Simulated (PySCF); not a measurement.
Input for PySCF:
```python
from pyscf import gto, scf, dft

mol = gto.Mole()
mol.atom = '''
    B    -0.000000   -0.000000   -0.840644
    N     0.000000    0.000000    0.401292
    H     0.000000    0.000000    1.394176
'''
mol.basis = '6-311g**'
mol.charge = 0
mol.spin = 1
mol.verbose = 4
mol.build()

mf = dft.UKS(mol)
mf.xc = 'blyp'
mf.kernel()
```

Q: What does this run give for the HOMO energy, nuclear repulsion energy?

A: 
| Item | Value |
|---|---|
| HOMO energy | -7.02 eV |
| nuclear repulsion energy | 19.8279 Eh |

These values belong to the state on which the SCF converged, which isn't shown to be the lowest.
